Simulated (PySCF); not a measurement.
**Run times: radon in x2c-TZVPall-2c**

Measured wall times of calculations with PySCF 2.14 in x2c-TZVPall-2c, with two-component X2C-1e, run from one Python driver. Hardware: 1 thread of Intel(R) Xeon(R) Platinum 8488C on a shared host, 1.3 GiB allowed. The two-electron integrals over 110 functions were computed once and kept in memory (12 CPU seconds with the set-up); the times below exclude them.

Launch command (the driver calls PySCF for each step listed in the task file):

```bash
OMP_NUM_THREADS=1 python sorun2.py TASK.json OUT
```

```
                    species                                      step  iterations  wall time (s)
Rn³⁺ [Xe] 4f14 5d10 6s2 6p3                            GHF, spin-free           7            4.8
Rn³⁺ [Xe] 4f14 5d10 6s2 6p3            GMP2 (23 electrons), spin-free                        1.6
Rn³⁺ [Xe] 4f14 5d10 6s2 6p3  GMP2 (23 electrons), screened spin-orbit                       0.92
Rn⁴⁺ [Xe] 4f14 5d10 6s2 6p2                            GHF, spin-free           7            4.9
Rn⁴⁺ [Xe] 4f14 5d10 6s2 6p2            GMP2 (22 electrons), spin-free                       0.87
Rn⁴⁺ [Xe] 4f14 5d10 6s2 6p2                  GHF, screened spin-orbit           7             10
Rn⁴⁺ [Xe] 4f14 5d10 6s2 6p2  GMP2 (22 electrons), screened spin-orbit                       0.84
```

Task: Roughly how long does GHF, screened spin-orbit take for Rn³⁺ [Xe] 4f14 5d10 6s2 6p3 here?

Result: About 12 s.

Peak memory of the process: 0.55 GiB. Times on a shared host vary from run to run.
